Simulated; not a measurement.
Input (SVWN5/def2-TZVP):

Input:
```yaml
crystal:
  periodic: [false, false, false]
  atoms:
    - {symbol: Si, position_ang: [-1.11042029, -0.08949484, 0.26156597]}
    - {symbol: P, position_ang: [1.07640026, 0.11080290, -0.26180823]}
    - {symbol: H, position_ang: [-1.90868884, 0.17960327, -0.96650155]}
    - {symbol: H, position_ang: [-1.44256787, 0.94929489, 1.27566173]}
    - {symbol: H, position_ang: [1.17425847, -1.10142406, -0.99033351]}
    - {symbol: H, position_ang: [1.57687840, -0.43658982, 0.94637320]}
basis:
  gaussian:
    orbitals: def2-TZVP
hamiltonian:
  xc: {name: SVWN5}
magnetization: {spin_polarized: true, initial_magnetization: 1}
relax: {f_tol: 0.003, max_steps: 100}
```

End of the output:

```
relax step   5: F+E_penalty+E_count = -17163.88887235 eV  Δ(F+E_penalty+E_count) = -4.592e-6 eV  max|allowed force component| = 2.486e-3 eV/Å  Δτ_max = 0.0006 Å  (21 SCF iters, accepted)
integrals: 0.03 GiB planned
698 factors; their error is unknown
mean field: 0.26 GiB planned
mean field -17163.88887235 eV, -630.7612819570 hartree, gradient 3.2e-5 eV, S^2 0.751605; 1 other end points of the search recorded, 0 dependent functions left out
the calculation of the forces begins
reference -17163.88890740 eV, -630.7612832452 hartree; 17, 16 occupied and 81, 82 virtual orbitals, 698 factors
Total energy: -17163.88890740 eV, -630.7612832452 hartree
Atom 0 at    -1.091862    -0.100598     0.261520 Å, force    -0.000220    -0.001314     0.000497 eV/Å
Atom 1 at     1.059603     0.126753    -0.263792 Å, force    -0.002486    -0.000688     0.000753 eV/Å
Atom 2 at    -1.896876     0.174962    -0.977575 Å, force     0.000197     0.000654    -0.000851 eV/Å
Atom 3 at    -1.427099     0.950692     1.282177 Å, force     0.000406     0.001000     0.000157 eV/Å
Atom 4 at     1.159409    -1.102767    -0.988618 Å, force     0.001087     0.000233    -0.000104 eV/Å
Atom 5 at     1.562685    -0.436849     0.951245 Å, force     0.001015     0.000114    -0.000453 eV/Å
Dipole moment:     0.067269    -0.126612     0.029479 e Å
```
